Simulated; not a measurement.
C2H6F2Si (`CC(F)[SiH2]F`). The species carries charge 0 and has multiplicity 1. The structure was optimised at the PBE0-D4/def2-TZVP level. It is one conformer, not always the lowest.

```xyz
11

C    -1.388    0.247    0.144
C     0.063    0.483    0.494
F     0.390    1.817    0.220
Si    1.276   -0.635   -0.427
F     0.938   -0.605   -1.990
H    -1.561    0.385   -0.925
H    -2.029    0.940    0.693
H    -1.679   -0.772    0.410
H     0.213    0.339    1.573
H     2.668   -0.166   -0.242
H     1.109   -2.032    0.049
```

Question: What is the dipole moment at r2SCAN/def2-TZVPP? (Estimate.)

Answer: Computed: 2.16 D, with components (-0.69, -1.30, 1.58) D in this frame, pointing from negative to positive charge.

Question: And with PBE, B3LYP, ωB97M-V? (Estimate.)

Answer: the program gave: PBE 2.08 D, B3LYP 2.24 D, ωB97M-V 2.21 D.

Question: Give the Mulliken charges with r2SCAN, B3LYP, ωB97M-V in def2-TZVPP. (Best estimate.)

Answer: The calculation gave: 
```
atom  r2SCAN  B3LYP  ωB97M-V
  C1   -0.15  -0.26    -0.32
  C2    0.12   0.09     0.02
  F3   -0.25  -0.26    -0.24
 Si4    0.59   0.58     0.51
  F5   -0.33  -0.33    -0.32
  H6    0.07   0.10     0.13
  H7    0.06   0.10     0.12
  H8    0.05   0.08     0.10
  H9    0.03   0.06     0.09
 H10   -0.08  -0.08    -0.03
 H11   -0.09  -0.09    -0.05
```

B3LYP here is the variant with VWN-RPA as its local correlation; programs differ in this.

Wall times of runs on this molecule (11 atoms): PBE0-D4/def2-TZVPP single point, 2.3 s; wB97M-V/def2-TZVPP single point, 9 s; PBE0-D4/def2-TZVP relaxation, 19 s. They ran on 4 threads of Arm Neoverse V2. The hosts were shared, so the times are rough. The program was a development build.
